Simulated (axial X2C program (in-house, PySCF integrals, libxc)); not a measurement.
Photoelectron levels of TsCl by EOM-IP-CCSD

Calculated with an in-house all-electron X2C program for linear molecules (integrals from PySCF): two-component X2C with atomic mean-field Coulomb and Gaunt terms, Gaussian nuclei, basis Ts dyall-cv3z, Cl dyall-av3z with contracted cores.

R = 3.079 Å (1.150 times 2.677 Å, the PBE0 minimum at charge 0 for the lowest determinant).

Vertical ionisation energies of TsCl to the states of TsCl⁺:

| Ω of TsCl⁺ | vertical IE (eV) | above lowest (cm⁻¹) | ionised spinor | one-hole weight |
| --- | --- | --- | --- | --- |
| 3/2 | 8.642 | 0 | 76% Ts pπ, 23% Cl pπ | 0.94 |
| 1/2 | 9.479 | 6749 | 96% Cl pπ | 0.92 |
| 3/2 | 9.641 | 8055 | 78% Cl pπ, 22% Ts pπ | 0.92 |
| 1/2 | 9.914 | 10261 | 82% Cl pσ, 7% Ts pσ | 0.90 |

This point took 19 s on 1 thread of Arm Neoverse N1, on a shared host.

Reference electrons by ω block (each with its −ω partner): 1/2: 37, 3/2: 20, 5/2: 8, 7/2: 2. 14 electrons of TsCl correlated (inner shells frozen), 94 natural virtual spinors (a truncated set); levels can be off by some tenths of an eV. Roots sought by Ω: (1/2: 4, 3/2: 3, 5/2: 1); the list ends where they run out and leaves out roots under 60 % one-particle weight. The solver can skip a root, and states that need a further excitation, which the method places far too high, are missing though they may lie low or lowest. T1 of the reference 0.018 (Lee–Taylor). Number of frozen shells: Ts 6 s, 5 p, 4 d, 2 f; Cl 2 s, 1 p.
